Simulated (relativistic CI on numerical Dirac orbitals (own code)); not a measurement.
**Electric-dipole lines of Fl56+**

Calculated at this level of theory: Dirac-Coulomb-Breit CI, separate exchange-only KLI orbitals for each configuration, a model potential for QED, unscaled Slater integrals (own radial code, finite nucleus).

Configurations in the expansion (outside the closed core [Ar] 3d10): 4s2 4p6 4d10 4f12, 4s2 4p6 4d9 4f13, 4s2 4p6 4d10 4f11 5s, 4s2 4p6 4d8 4f14, 4s2 4p6 4d10 4f10 5s2, 4s2 4p5 4d10 4f13, 4s2 4p6 4d10 4f11 5p, 4s2 4p6 4d10 4f10 5s 5p, 4s2 4p6 4d9 4f12 5s, 4s2 4p4 4d10 4f14, 4s2 4p6 4d8 4f13 5s, 4s 4p6 4d10 4f13, 4s2 4p6 4d10 4f11 5f, 4s2 4p5 4d10 4f11 5s2, 4p6 4d10 4f14, 4s 4p6 4d9 4f14. Levels of other configurations are missing.

```
λ vac (nm)                            Lower                            Upper   A (s⁻¹)  E lower (10³ cm⁻¹)  E upper (10³ cm⁻¹)
    1.8878       4s2 4p6 4d10 4f12 3H_5 [5]     4s2 4p6 4d9 4f13 1H°_5 [185]  1.07e+12               333.4              5630.5
    1.8921      4s2 4p6 4d10 4f12 3F_2 [12]     4s2 4p6 4d9 4f13 1P°_1 [197]  5.11e+12               745.3              6030.6
    1.8984      4s2 4p6 4d10 4f12 3H_4 [11]     4s2 4p6 4d9 4f13 3G°_3 [195]  1.08e+13               687.0              5954.7
    1.9226       4s2 4p6 4d10 4f12 1G_4 [6]     4s2 4p6 4d9 4f13 3D°_3 [174]  3.93e+12               356.2              5557.4
    1.9249       4s2 4p6 4d10 4f12 1I_6 [9]     4s2 4p6 4d9 4f13 1H°_5 [185]  9.05e+12               435.4              5630.5
    1.9250       4s2 4p6 4d10 4f12 3F_3 [7]     4s2 4p6 4d9 4f13 3D°_3 [174]  2.86e+12               362.6              5557.4
    1.9289       4s2 4p6 4d10 4f12 3H_5 [5]     4s2 4p6 4d9 4f13 3G°_4 [167]  5.73e+12               333.4              5517.7
    1.9304       4s2 4p6 4d10 4f12 3P_2 [8]     4s2 4p6 4d9 4f13 3P°_2 [182]  2.98e+12               423.7              5604.0
    1.9374       4s2 4p6 4d10 4f12 1G_4 [6]     4s2 4p6 4d9 4f13 3G°_4 [167]  2.23e+12               356.2              5517.7
    1.9460      4s2 4p6 4d10 4f12 3P_1 [10]     4s2 4p6 4d9 4f13 3P°_2 [182]  3.06e+12               465.2              5604.0
    1.9479       4s2 4p6 4d10 4f12 3P_2 [8]     4s2 4p6 4d9 4f13 3D°_3 [174]  1.47e+12               423.7              5557.4
    1.9625      4s2 4p6 4d10 4f12 3F_2 [12]     4s2 4p6 4d9 4f13 3F°_2 [191]  6.06e+12               745.3              5840.9
    1.9675      4s2 4p6 4d10 4f12 3H_4 [11]     4s2 4p6 4d9 4f13 3H°_4 [187]  2.54e+12               687.0              5769.7
    2.2434       4s2 4p6 4d10 4f12 1D_2 [3]      4s2 4p6 4d9 4f13 1P°_1 [73]  2.58e+12                86.6              4544.1
    2.2448       4s2 4p6 4d10 4f12 3H_6 [1]      4s2 4p6 4d9 4f13 3G°_5 [63]  7.22e+12                 0.0              4454.8
    2.2497       4s2 4p6 4d10 4f12 3F_4 [2]      4s2 4p6 4d9 4f13 3D°_3 [64]  4.94e+12                17.0              4461.9
    2.2595       4s2 4p6 4d10 4f12 3H_5 [5]      4s2 4p6 4d9 4f13 3H°_5 [99]  9.14e+11               333.4              4759.2
    2.2791       4s2 4p6 4d10 4f12 3F_3 [7]      4s2 4p6 4d9 4f13 3D°_2 [98]  3.07e+12               362.6              4750.3
    2.2811       4s2 4p6 4d10 4f12 3P_2 [8]     4s2 4p6 4d9 4f13 3D°_1 [104]  3.20e+12               423.7              4807.5
    2.2856       4s2 4p6 4d10 4f12 1D_2 [3]      4s2 4p6 4d9 4f13 3D°_3 [64]  8.26e+11                86.6              4461.9
    2.2899       4s2 4p6 4d10 4f12 1G_4 [6]      4s2 4p6 4d9 4f13 3F°_3 [95]  3.00e+12               356.2              4723.1
    2.2913       4s2 4p6 4d10 4f12 3H_5 [5]      4s2 4p6 4d9 4f13 3G°_4 [94]  3.16e+12               333.4              4697.7
    2.2933       4s2 4p6 4d10 4f12 3F_3 [7]      4s2 4p6 4d9 4f13 3F°_3 [95]  1.54e+12               362.6              4723.1
    2.3021       4s2 4p6 4d10 4f12 3P_0 [4]      4s2 4p6 4d9 4f13 1P°_1 [73]  2.11e+12               200.2              4544.1
    2.3033       4s2 4p6 4d10 4f12 1G_4 [6]      4s2 4p6 4d9 4f13 3G°_4 [94]  1.12e+12               356.2              4697.7
    2.3113       4s2 4p6 4d10 4f12 3P_2 [8]      4s2 4p6 4d9 4f13 3D°_2 [98]  1.46e+12               423.7              4750.3
    2.3128       4s2 4p6 4d10 4f12 1I_6 [9]      4s2 4p6 4d9 4f13 3H°_5 [99]  2.67e+12               435.4              4759.2
    2.3257       4s2 4p6 4d10 4f12 1D_2 [3]      4s2 4p6 4d9 4f13 1D°_2 [62]  3.94e+12                86.6              4386.5
    2.3363       4s2 4p6 4d10 4f12 3F_4 [2]      4s2 4p6 4d9 4f13 3F°_4 [57]  2.85e+12                17.0              4297.3
    2.3388       4s2 4p6 4d10 4f12 3H_6 [1]      4s2 4p6 4d9 4f13 3H°_6 [55]  1.19e+12                 0.0              4275.8
    2.7301  4s2 4p6 4d10 4f11 5s 5I°_8 [14]  4s2 4p6 4d10 4f11 5p 3I_7 [200]  8.44e+11              3771.0              7433.9
    2.7404  4s2 4p6 4d10 4f11 5s 5I°_8 [14]  4s2 4p6 4d10 4f11 5p 5K_9 [198]  4.99e+12              3771.0              7420.2
    2.7497  4s2 4p6 4d10 4f11 5s 3I°_7 [15]  4s2 4p6 4d10 4f11 5p 3I_7 [200]  2.74e+12              3797.1              7433.9
    2.7556  4s2 4p6 4d10 4f11 5s 3I°_7 [15]  4s2 4p6 4d10 4f11 5p 3H_6 [199]  3.49e+12              3797.1              7426.1
    10.306  4s2 4p6 4d10 4f11 5s 5I°_8 [14]   4s2 4p6 4d10 4f11 5p 3K_8 [97]  3.47e+10              3771.0              4741.3
    10.424  4s2 4p6 4d10 4f11 5s 3K°_8 [31]  4s2 4p6 4d10 4f11 5p 3I_7 [128]  5.93e+10              4177.5              5136.9
    10.450  4s2 4p6 4d10 4f11 5s 5I°_7 [26]  4s2 4p6 4d10 4f11 5p 5H_6 [120]  5.93e+10              4106.7              5063.7
    10.475  4s2 4p6 4d10 4f11 5s 5I°_8 [14]   4s2 4p6 4d10 4f11 5p 5H_7 [96]  5.97e+10              3771.0              4725.7
    10.476  4s2 4p6 4d10 4f11 5s 3H°_6 [18]  4s2 4p6 4d10 4f11 5p 3G_5 [103]  6.13e+10              3847.6              4802.1
    10.478  4s2 4p6 4d10 4f11 5s 3G°_5 [16]  4s2 4p6 4d10 4f11 5p 3F_4 [100]  6.24e+10              3825.9              4780.3
    10.534  4s2 4p6 4d10 4f11 5s 3F°_4 [17]  4s2 4p6 4d10 4f11 5p 3G_5 [101]  5.30e+10              3840.8              4790.1
    10.536  4s2 4p6 4d10 4f11 5s 5I°_6 [27]  4s2 4p6 4d10 4f11 5p 5K_7 [121]  5.30e+10              4118.3              5067.4
    10.541  4s2 4p6 4d10 4f11 5s 3G°_5 [20]  4s2 4p6 4d10 4f11 5p 3H_6 [107]  5.42e+10              3865.1              4813.8
    10.555  4s2 4p6 4d10 4f11 5s 3K°_7 [36]  4s2 4p6 4d10 4f11 5p 3K_8 [129]  5.51e+10              4189.9              5137.3
    10.591  4s2 4p6 4d10 4f11 5s 3I°_7 [15]   4s2 4p6 4d10 4f11 5p 3K_8 [97]  5.53e+10              3797.1              4741.3
```

Terms are leading LS components. Brackets give the number of a level in order of energy, since labels repeat. The list gives strong lines, with weight on those to low levels, without lines whose two gauges differ by over a factor of 2.5, among the lowest 200 of 2843 levels, so that lines to higher ones, which can be the strongest, are missing. Levels whose partners in the same complex of configurations lie outside the list can be far off, and so can their lines. Rates are taken at the computed energies, electric ones in the length gauge.

At this charge energies of transitions that change n are usually good to better than 1 %, and those within a shell (Δn = 0) to a few per cent.

LS names give the leading component of a level, which can be under half, so a name can repeat, a term be missing and a line seem to break the LS rules.

Run time: the calculation behind this took 3 s of wall time on one thread (processor not recorded).
